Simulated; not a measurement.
Steps of a relaxation of CH5BOSi with RKS PBE0-D4/def2-TZVP.

```sh
$ dft run in.yaml --threads 2 --pin off --events-out ev --progress --plain --max-ram 4352MiB
```

```yaml
crystal:
  periodic: [false, false, false]
  atoms:
    - {symbol: B, position_ang: [-0.600971, 0.745469, 0.453581]}
    - {symbol: C, position_ang: [0.751300, 0.851697, -0.331004]}
    - {symbol: O, position_ang: [1.099946, -0.269222, -0.888757]}
    - {symbol: Si, position_ang: [-0.184046, -1.204902, 0.095046]}
    - {symbol: H, position_ang: [-1.431112, 0.971608, -0.442840]}
    - {symbol: H, position_ang: [-0.827889, 1.363000, 1.478010]}
    - {symbol: H, position_ang: [1.463035, 1.694147, -0.514926]}
    - {symbol: H, position_ang: [-0.866925, -2.153039, -0.860133]}
    - {symbol: H, position_ang: [0.685263, -2.045059, 0.993923]}
basis:
  gaussian: {orbitals: def2-TZVP}
hamiltonian: {xc: pbe0, dispersion: d4}
relax: {f_tol: 0.005, max_steps: 150}
```

Positions (Å) and forces (eV/Å) along the path, 13 of 13 steps:

```xyz
9
step=1 energy=-11712.2329 eV
B    -0.601    0.745    0.454   -0.254    0.081   -0.046
C     0.751    0.852   -0.331    0.462   -0.452   -0.392
O     1.100   -0.269   -0.889   -0.732    0.589    0.766
Si   -0.184   -1.205    0.095    0.508    0.137   -0.279
H    -1.431    0.972   -0.443    0.288   -0.050    0.234
H    -0.828    1.363    1.478    0.152   -0.243   -0.380
H     1.463    1.694   -0.515   -0.368   -0.459    0.079
H    -0.867   -2.153   -0.860    0.139    0.231    0.214
H     0.685   -2.045    0.994   -0.194    0.166   -0.195
9
step=2 energy=-11712.2736 eV
B    -0.607    0.739    0.449   -0.080    0.007    0.036
C     0.746    0.845   -0.324    0.126   -0.165   -0.221
O     1.087   -0.265   -0.881   -0.345    0.058    0.396
Si   -0.176   -1.199    0.099    0.277    0.222   -0.247
H    -1.415    0.976   -0.448    0.103   -0.030    0.093
H    -0.818    1.347    1.464    0.037   -0.064   -0.111
H     1.447    1.678   -0.513   -0.105   -0.126    0.044
H    -0.860   -2.131   -0.848    0.037    0.046    0.053
H     0.684   -2.037    0.985   -0.051    0.052   -0.044
9
step=3 energy=-11712.2788 eV
B    -0.609    0.736    0.451   -0.034   -0.036   -0.137
C     0.732    0.843   -0.341    0.159   -0.031    0.381
O     1.089   -0.274   -0.856   -0.133   -0.100   -0.151
Si   -0.172   -1.190    0.090    0.122    0.084    0.002
H    -1.413    0.971   -0.437   -0.088    0.016   -0.025
H    -0.804    1.344    1.461    0.003    0.043    0.022
H     1.439    1.665   -0.513   -0.015    0.078   -0.100
H    -0.848   -2.119   -0.854   -0.018   -0.019   -0.032
H     0.676   -2.022    0.982    0.004   -0.035    0.040
9
step=4 energy=-11712.2839 eV
B    -0.610    0.736    0.451    0.048   -0.040    0.038
C     0.742    0.837   -0.321   -0.085    0.113   -0.059
O     1.077   -0.274   -0.865    0.025   -0.088   -0.023
Si   -0.168   -1.188    0.090   -0.004    0.002   -0.007
H    -1.411    0.972   -0.440   -0.014    0.007   -0.032
H    -0.810    1.345    1.460   -0.015    0.027    0.036
H     1.437    1.664   -0.520    0.050    0.026    0.035
H    -0.846   -2.117   -0.854   -0.016   -0.024   -0.016
H     0.679   -2.022    0.982    0.011   -0.022    0.028
9
step=5 energy=-11712.2846 eV
B    -0.610    0.737    0.451    0.013   -0.013    0.008
C     0.740    0.840   -0.326   -0.009    0.040    0.002
O     1.077   -0.274   -0.868   -0.024   -0.031    0.001
Si   -0.168   -1.189    0.090    0.026    0.011   -0.021
H    -1.413    0.972   -0.440   -0.001   -0.003   -0.006
H    -0.810    1.347    1.461   -0.001    0.007   -0.001
H     1.441    1.665   -0.515    0.003   -0.006    0.009
H    -0.847   -2.120   -0.854   -0.003   -0.003    0.002
H     0.679   -2.023    0.984   -0.004   -0.001    0.006
9
step=6 energy=-11712.2847 eV
B    -0.610    0.736    0.452    0.027    0.018   -0.010
C     0.739    0.840   -0.323   -0.043   -0.001   -0.010
O     1.073   -0.272   -0.871   -0.002   -0.042   -0.008
Si   -0.167   -1.190    0.087    0.019    0.031   -0.012
H    -1.415    0.965   -0.439    0.005   -0.006   -0.012
H    -0.809    1.357    1.454   -0.018   -0.006    0.033
H     1.445    1.662   -0.505    0.013    0.015    0.008
H    -0.850   -2.122   -0.852   -0.003   -0.001    0.001
H     0.683   -2.021    0.980    0.002   -0.007    0.009
9
step=7 energy=-11712.2849 eV
B    -0.610    0.736    0.452    0.014    0.014    0.001
C     0.739    0.840   -0.325   -0.020   -0.003    0.008
O     1.072   -0.273   -0.872    0.000   -0.014   -0.009
Si   -0.166   -1.189    0.087    0.006    0.013   -0.006
H    -1.415    0.965   -0.440    0.005   -0.007   -0.005
H    -0.810    1.353    1.457   -0.006   -0.005    0.006
H     1.446    1.662   -0.506    0.002    0.001    0.002
H    -0.850   -2.121   -0.852    0.000    0.001    0.003
H     0.682   -2.021    0.982   -0.001    0.000    0.000
9
step=8 energy=-11712.2850 eV
B    -0.609    0.737    0.453   -0.007    0.012    0.009
C     0.738    0.840   -0.324    0.009    0.002    0.000
O     1.069   -0.273   -0.875    0.001   -0.011   -0.011
Si   -0.166   -1.188    0.087    0.006    0.012   -0.007
H    -1.413    0.961   -0.442    0.003   -0.008   -0.004
H    -0.812    1.355    1.456   -0.006   -0.004    0.007
H     1.448    1.660   -0.502    0.000    0.004    0.001
H    -0.852   -2.121   -0.850   -0.004   -0.004    0.002
H     0.685   -2.018    0.979   -0.002   -0.003    0.004
9
step=9 energy=-11712.2852 eV
B    -0.607    0.739    0.455   -0.022    0.006    0.012
C     0.739    0.840   -0.322    0.028    0.003   -0.009
O     1.064   -0.271   -0.883   -0.002    0.003   -0.001
Si   -0.165   -1.186    0.085   -0.003    0.003    0.000
H    -1.409    0.951   -0.445    0.004   -0.006    0.001
H    -0.818    1.358    1.456    0.000   -0.003   -0.003
H     1.454    1.657   -0.493   -0.003    0.000    0.000
H    -0.858   -2.120   -0.845   -0.003   -0.004    0.000
H     0.690   -2.014    0.976    0.002   -0.002    0.000
9
step=10 energy=-11712.2852 eV
B    -0.607    0.740    0.456   -0.009    0.003    0.006
C     0.739    0.840   -0.321    0.015   -0.003   -0.009
O     1.061   -0.270   -0.886   -0.003    0.009    0.005
Si   -0.165   -1.184    0.084   -0.002   -0.004   -0.001
H    -1.407    0.944   -0.447    0.002   -0.003    0.002
H    -0.822    1.360    1.455    0.001   -0.002   -0.004
H     1.458    1.655   -0.488   -0.003   -0.001    0.001
H    -0.862   -2.120   -0.841   -0.002   -0.001   -0.001
H     0.693   -2.012    0.972    0.000    0.001    0.001
9
step=11 energy=-11712.2852 eV
B    -0.606    0.740    0.456   -0.002    0.001   -0.003
C     0.740    0.841   -0.321    0.002    0.000    0.005
O     1.060   -0.269   -0.887   -0.001   -0.003   -0.003
Si   -0.165   -1.184    0.083    0.001    0.003    0.003
H    -1.406    0.941   -0.448    0.000    0.001    0.000
H    -0.822    1.361    1.455    0.000    0.000    0.000
H     1.459    1.655   -0.487   -0.001    0.001   -0.001
H    -0.864   -2.119   -0.841    0.002    0.000    0.000
H     0.694   -2.011    0.972    0.000   -0.002   -0.002
9
step=12 energy=-11712.2852 eV
B    -0.607    0.740    0.456    0.002    0.000    0.003
C     0.740    0.840   -0.321   -0.005    0.003   -0.004
O     1.060   -0.269   -0.887    0.003   -0.003    0.001
Si   -0.165   -1.184    0.084   -0.002   -0.001   -0.001
H    -1.406    0.942   -0.448    0.001    0.000    0.000
H    -0.823    1.361    1.455    0.000    0.000    0.000
H     1.458    1.655   -0.488    0.001    0.000    0.002
H    -0.864   -2.119   -0.841    0.001    0.000    0.000
H     0.694   -2.012    0.972    0.000    0.000    0.000
9
step=13 energy=-11712.2852 eV
B    -0.607    0.740    0.456    0.000    0.000    0.000
C     0.740    0.841   -0.321    0.002   -0.002    0.002
O     1.060   -0.270   -0.886   -0.001    0.003    0.000
Si   -0.165   -1.184    0.084    0.001   -0.002   -0.001
H    -1.406    0.943   -0.448    0.000    0.000    0.000
H    -0.822    1.361    1.455    0.000    0.000   -0.001
H     1.458    1.655   -0.488   -0.001    0.000   -0.001
H    -0.863   -2.119   -0.841   -0.001    0.001    0.000
H     0.694   -2.012    0.972    0.000    0.001    0.001
```

Hardware: 2 threads of an Intel Xeon 6975P-C on a shared host. Wall time 44 s, peak host memory 0.35 GiB.
